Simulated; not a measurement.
# Nudged elastic band run: H₆LiNSi₂

input.yaml

```yaml
crystal:
  periodic: [false, false, false]
  atoms:
    - { symbol: Li, position_ang: [-1.683352, -1.228558, -0.789444] }
    - { symbol: "N", position_ang: [-0.347376, -0.118936, -0.289074] }
    - { symbol: Si, position_ang: [0.225702, 1.374424, -0.868439] }
    - { symbol: Si, position_ang: [0.126301, -1.106644, 0.994133] }
    - { symbol: H, position_ang: [-0.607697, 1.81149, -2.038271] }
    - { symbol: H, position_ang: [0.16309, 2.496045, 0.127467] }
    - { symbol: H, position_ang: [1.645029, 1.352833, -1.357092] }
    - { symbol: H, position_ang: [-0.873698, -2.275056, 0.891172] }
    - { symbol: H, position_ang: [-0.037814, -0.594956, 2.39286] }
    - { symbol: H, position_ang: [1.472815, -1.761743, 0.939688] }
basis:
  gaussian: { orbitals: "6-31G*" }
hamiltonian:
  xc: pbe0
neb:
  order_check: false
  images: 7
  f_tol: 0.05
  max_iterations: 31
  initial_path: idpp
  final_atoms:
    - { symbol: Li, position_ang: [-0.72237008, -0.84150158, -1.93306416] }
    - { symbol: "N", position_ang: [-0.15467881, -0.33253733, -0.29449222] }
    - { symbol: Si, position_ang: [0.17765973, 1.24513635, -0.79125025] }
    - { symbol: Si, position_ang: [-0.01787376, -1.12777813, 1.20299466] }
    - { symbol: H, position_ang: [-0.63601802, 2.36534683, -0.21834824] }
    - { symbol: H, position_ang: [1.60031387, 1.71547688, -0.79401013] }
    - { symbol: H, position_ang: [-0.21590205, 1.20615816, -2.28096871] }
    - { symbol: H, position_ang: [-0.5082726, -2.54036808, 1.06704378] }
    - { symbol: H, position_ang: [-0.82289045, -0.51434218, 2.31170363] }
    - { symbol: H, position_ang: [1.38303218, -1.22669193, 1.73339165] }
```

Run as:

```bash
$ dft run input.yaml --threads 1 --pin off --max-ram 2048MiB --backend cpu --events-out ev --progress --plain --runs-dir out
```

Output, in part (warnings, iteration lines, the closing report on the highest movable image, with atoms numbered from 0):

```
NEB end point (image 0): max|allowed force component| = 3.942e-3 eV/Å (the criterion of neb.relax_end_points is 1.000e-2)
NEB end point (image 8): max|allowed force component| = 6.322e-3 eV/Å (the criterion of neb.relax_end_points is 1.000e-2)
NEB iter   1: max|band force component| = 9.427e-1 eV/Å  barrier→ = 0.2093 eV  barrier← = 0.2092 eV  Δτ_max = 0.1198 Å  (225 SCF iters)
NEB iter   2: max|band force component| = 2.249e-1 eV/Å  barrier→ = 0.1344 eV  barrier← = 0.1343 eV  CI = image 5  Δτ_max = 0.0797 Å  (193 SCF iters)
NEB iter   3: max|band force component| = 1.824e-1 eV/Å  barrier→ = 0.1136 eV  barrier← = 0.1136 eV  CI = image 5  Δτ_max = 0.1974 Å  (197 SCF iters)
NEB iter   4: max|band force component| = 2.986e-1 eV/Å  barrier→ = 0.0777 eV  barrier← = 0.0777 eV  CI = image 5  Δτ_max = 0.0995 Å  (195 SCF iters)
NEB iter   5: max|band force component| = 1.734e-1 eV/Å  barrier→ = 0.0584 eV  barrier← = 0.0584 eV  CI = image 5  Δτ_max = 0.1995 Å  (187 SCF iters)
NEB iter   6: max|band force component| = 6.554e-1 eV/Å  barrier→ = 0.0441 eV  barrier← = 0.0440 eV  CI = image 6  Δτ_max = 0.2000 Å  (192 SCF iters)
NEB iter   7: max|band force component| = 2.614e-1 eV/Å  barrier→ = 0.0349 eV  barrier← = 0.0348 eV  CI = image 6  Δτ_max = 0.1993 Å  (188 SCF iters)
NEB iter   8: max|band force component| = 2.195e-1 eV/Å  barrier→ = 0.0330 eV  barrier← = 0.0330 eV  CI = image 6  Δτ_max = 0.1873 Å  (194 SCF iters)
NEB iter   9: max|band force component| = 1.237e0 eV/Å  barrier→ = 0.0323 eV  barrier← = 0.0323 eV  CI = image 3  Δτ_max = 0.1990 Å  (191 SCF iters)
NEB iter  10: max|band force component| = 2.476e-1 eV/Å  barrier→ = 0.0334 eV  barrier← = 0.0334 eV  CI = image 6  Δτ_max = 0.1629 Å  (182 SCF iters)
NEB iter  11: max|band force component| = 7.035e-1 eV/Å  barrier→ = 0.0308 eV  barrier← = 0.0308 eV  CI = image 3  Δτ_max = 0.1981 Å  (192 SCF iters)
NEB iter  12: max|band force component| = 1.139e-1 eV/Å  barrier→ = 0.0305 eV  barrier← = 0.0304 eV  CI = image 3  Δτ_max = 0.0564 Å  (171 SCF iters)
NEB iter  13: max|band force component| = 1.297e-1 eV/Å  barrier→ = 0.0304 eV  barrier← = 0.0304 eV  CI = image 3  Δτ_max = 0.0282 Å  (157 SCF iters)
NEB iter  14: max|band force component| = 1.321e-1 eV/Å  barrier→ = 0.0304 eV  barrier← = 0.0303 eV  CI = image 3  Δτ_max = 0.0141 Å  (156 SCF iters)
NEB iter  15: max|band force component| = 9.590e-2 eV/Å  barrier→ = 0.0304 eV  barrier← = 0.0303 eV  CI = image 3  Δτ_max = 0.0141 Å  (149 SCF iters)
NEB iter  16: max|band force component| = 3.343e-2 eV/Å  barrier→ = 0.0303 eV  barrier← = 0.0303 eV  CI = image 3  Δτ_max = 0.0000 Å  (326 SCF iters)
Total energy: -17538.83477956 eV, -644.5402898995 hartree
Atom 0 at    -1.116418    -1.630530    -1.094458 Å, force     0.001233     0.002439     0.000536 eV/Å
Atom 1 at    -0.229380    -0.215041    -0.394796 Å, force     0.000783    -0.000283     0.001026 eV/Å
Atom 2 at     0.273444     1.323299    -0.926977 Å, force     0.000014    -0.001633    -0.001615 eV/Å
Atom 3 at    -0.037306    -0.979549     1.096648 Å, force    -0.000385     0.001613     0.001211 eV/Å
Atom 4 at    -0.875957     2.185839    -1.361247 Å, force    -0.000102    -0.000220     0.000767 eV/Å
Atom 5 at     1.019270     2.117137     0.105322 Å, force    -0.000333     0.000223    -0.000065 eV/Å
Atom 6 at     1.176814     1.248729    -2.123644 Å, force    -0.000527    -0.000186    -0.000686 eV/Å
Atom 7 at    -0.734328    -2.334685     0.853684 Å, force     0.001575    -0.000140    -0.000432 eV/Å
Atom 8 at    -0.734994    -0.416820     2.297408 Å, force    -0.001472     0.000037     0.000274 eV/Å
Atom 9 at     1.341855    -1.349480     1.551061 Å, force    -0.000786    -0.001852    -0.001016 eV/Å
Dipole moment:    -0.579008    -0.883325    -0.507087 e Å
```

It converged. The profile has 2 maxima (images 3, 7) with wells between them (image 6): this band takes more than one step, which may be the mechanism or a detour left from its start path. A vibrational analysis at the climbing image gives one clearly imaginary mode, 87i cm⁻¹: a first-order saddle point. The orbitals stay closed-shell, which can raise the energy where a bond breaks towards radicals; this wasn't checked here.

Final band (atoms are numbered from 1 in the order of the input):

| image | path coordinate (Å) | energy (eV) | Li1–Si4 (Å) | Li1–Si3 (Å) | dihedral Si4–N2–Si3–H6 (°) |
| --- | --- | --- | --- | --- | --- |
| 0 | 0.00 | 0.000 | 2.54 | 3.23 | -60 |
| 1 | 0.68 | 0.008 | 2.54 | 3.24 | -39 |
| 2 | 1.36 | 0.023 | 2.53 | 3.26 | -19 |
| 3 | 2.05 | 0.030 | 2.53 | 3.27 | 1 |
| 4 | 2.66 | 0.024 | 2.53 | 3.26 | 18 |
| 5 | 3.27 | 0.011 | 2.54 | 3.26 | 36 |
| 6 | 3.88 | 0.009 | 2.64 | 3.21 | 53 |
| 7 | 4.49 | 0.030 | 2.97 | 2.91 | 60 |
| 8 | 5.10 | 0.000 | 3.23 | 2.54 | 67 |

Time of the run: 14 min on 1 CPU thread of a shared host.
